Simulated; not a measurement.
Computed with an electronic-structure code on PBE0-D4/def2-TZVP structures; ΔE is electronic, products minus reactants. CBS: MP2 limit from def2 TZ/QZ plus the TZ coupled-cluster correction, frozen cores. Functionals use def2-TZVPP. Each species was taken in one conformer, which may not be the lowest.

`C#CCC[SiH3]` + `SS[SiH]1CO1` → `[SiH3]S[SiH]1CO1` + `C#CCCS`  (formal exchange of groups at the Si–C bond)

| level | ΔE (eV) |
| --- | --- |
| PBE-D4 | -0.59 |
| r2SCAN | -0.65 |
| CCSD/def2-TZVPP | -0.69 |
| CCSD/CBS(def2) | -0.68 |

Task: What does CCSD(T)/CBS give? (Estimate.)

Result: The calculation gave: -0.68 eV. The listed levels differ from it by 0.09, 0.03, -0.01, 0.00 eV.

Largest T1 diagnostic among the species: 0.014.

From PBE to PBE0 (25 % exact exchange), in def2-TZVPP and without D4, ΔE moves by −0.06 eV.

CCSD(T)/CBS has its own doubt, a few kJ/mol and more with outer-core shells, so smaller differences from it don't rank the levels.

Wall times of runs on species here: PBE0-D4/def2-TZVP vibrational analysis (2 runs), 2.4 to 2.8 min each. They ran on 4 threads (processor not recorded). Development build of the program.
